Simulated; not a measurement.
Results of a calculation; reference values are marked as such.
All-electron atom: Cm2+ in [Rn] 5f8.

Level of theory: Dirac Kohn-Sham, LDA (Slater exchange, Perdew-Wang correlation), spin-unpolarised, spherical densities, point nucleus; open shells are shared between the two j in proportion to 2j + 1 (a radial shooting solver on a logarithmic mesh with Libxc functionals).

Energy parts (hartree):
part                       energy
total                 -31350.3190
kinetic                39468.1416
electron-nucleus      -81892.0214
Hartree                11576.4408
exchange-correlation    -502.8800

Orbitals (lengths in bohr, moments of r in powers of bohr; r(max) is where P^2 peaks; r(90%) holds 90 % of the orbital's charge):
| orbital | occ. | eigenvalue (hartree) | r(90%) | <r^4> | r(max) |
|---|---|---|---|---|---|
| 1s1/2 | 2 | -4724.437 | 0.0238 | 1.552e-07 | 0.007491 |
| 2s1/2 | 2 | -897.2488 | 0.0839 | 0.00002061 | 0.04541 |
| 2p1/2 | 2 | -866.2503 | 0.0724 | 0.00001164 | 0.03201 |
| 2p3/2 | 4 | -692.0674 | 0.0868 | 0.00002370 | 0.04149 |
| 3s1/2 | 2 | -229.8811 | 0.204 | 0.0007326 | 0.1285 |
| 3p1/2 | 2 | -215.8196 | 0.196 | 0.0006168 | 0.1187 |
| 3p3/2 | 4 | -175.2350 | 0.223 | 0.001034 | 0.1374 |
| 3d3/2 | 4 | -153.3923 | 0.199 | 0.0006465 | 0.1052 |
| 3d5/2 | 6 | -145.3667 | 0.206 | 0.0007473 | 0.1101 |
| 4s1/2 | 2 | -60.32284 | 0.428 | 0.01456 | 0.2854 |
| 4p1/2 | 2 | -53.92064 | 0.430 | 0.01467 | 0.2809 |
| 4p3/2 | 4 | -43.10301 | 0.482 | 0.02335 | 0.3169 |
| 4d3/2 | 4 | -33.04217 | 0.487 | 0.02385 | 0.3039 |
| 4d5/2 | 6 | -31.08444 | 0.502 | 0.02703 | 0.3140 |
| 4f5/2 | 6 | -17.82234 | 0.502 | 0.02672 | 0.2640 |
| 4f7/2 | 8 | -17.29367 | 0.509 | 0.02836 | 0.2684 |
| 5s1/2 | 2 | -14.01495 | 0.865 | 0.2480 | 0.5857 |
| 5p1/2 | 2 | -11.44679 | 0.903 | 0.2922 | 0.6000 |
| 5p3/2 | 4 | -8.73786 | 1.02 | 0.4718 | 0.6733 |
| 5d3/2 | 4 | -5.00241 | 1.15 | 0.7638 | 0.7195 |
| 5d5/2 | 6 | -4.60007 | 1.19 | 0.8815 | 0.7431 |
| 5f5/2 | 3.42857 | -0.64990 | 2.04 | 8.542 | 0.9190 |
| 5f7/2 | 4.57143 | -0.60134 | 2.13 | 10.18 | 0.9385 |
| 6s1/2 | 2 | -2.44605 | 1.93 | 6.138 | 1.239 |
| 6p1/2 | 2 | -1.69883 | 2.19 | 10.06 | 1.348 |
| 6p3/2 | 4 | -1.27581 | 2.57 | 19.02 | 1.560 |

The highest occupied level is 5f7/2 at -16.363 eV. The density falls to 0.001 e/bohr^3 at r = 3.68 bohr. Summed over all electrons, <r^2> = 55.65 bohr^2, which gives a Langevin (diamagnetic) susceptibility term of -44.1 x 10^-6 cm^3/mol. For comparison, the ionisation energy in NIST's Atomic Spectra Database is 20.1 eV (semi-empirical). In exact Kohn-Sham theory the highest level is minus the ionisation energy, but local and semilocal functionals leave it too shallow, through self-interaction and a potential that decays too fast; potentials with the right tail come closer.

Beside tabulated values, note that spin-unpolarised runs miss the spin-polarisation part of the exchange energy of open shells.

Time and hardware: the calculation behind this took 0.2 s (wall time) on one thread (processor not recorded).
